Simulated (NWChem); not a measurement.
|  | SMILES | formula | geometry optimised at |
|---|---|---|---|
| A | [F][Pb][I] | PbIF, singlet | PBE0/def2-SVP |
| B | [F][Ti]([F])([F])[I] | TiIF3 | PBE-D3(BJ)/def2-SVP |
| C | C=C1O[SiH](F)O1 | C2H3FO2Si | PBE-D3(BJ)/def2-SVP |
| D | [O]=[Mo](=[O])([SH])[SH] | MoH2S2O2 | PBE0/def2-SVP |

### Question
Rank by dipole moment, lowest first, as NWChem gives it at N12/def2-SVP; def2 core potentials past Kr. Flexible species stand in one conformer each, which need not be the lowest.

### Answer
B (0.87 D), C (1.58 D), D (2.34 D), A (3.99 D)
